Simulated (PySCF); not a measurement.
Geometry:
| atom | x (Å) | y (Å) | z (Å) |
| --- | --- | --- | --- |
| Cd1 | 0.004 | -0.004 | 0.002 |
| O2 | -0.007 | 0.044 | 1.961 |
| H3 | -0.401 | 0.859 | 2.292 |
| O4 | -0.001 | -0.046 | -1.957 |
| H5 | 0.405 | -0.852 | -2.298 |

Geometry: PBE0-D3(BJ)/def2-SVP; GIAO absolute shieldings from PySCF 2.14.0 with density-fitted response routines, gas phase, scalar relativity only through the core potential, averaged over equivalent atoms.

At wB97X-D/pcSseg-1 (def2-TZVP on Cd) (84 basis functions, 9.5 s wall time on 1 thread of an x86-64 server CPU, shared host):
```
atoms  σ (ppm)
O2/O4    354.9
H3/H5    31.07
```

Question: Estimate the result of repeating the calculation with PBE0/pcSseg-1 (def2-TZVP on Cd).

Answer: 
```tsv
atoms	σ at PBE0/pcSseg-1 (def2-TZVP on Cd)	change
O2/O4	347.3	-7.6
H3/H5	30.85	-0.22
```

The largest change is at O2/O4 (oxygen bonded to Cd, H). Cost: 84 basis functions, 6.7 s wall time on 1 thread of an x86-64 server CPU, shared host.

Cd is described by an effective core potential, so it has no shielding of its own here; spin–orbit effects on the atoms bonded to it, which can be large, are absent, and the values of these neighbours are rough.
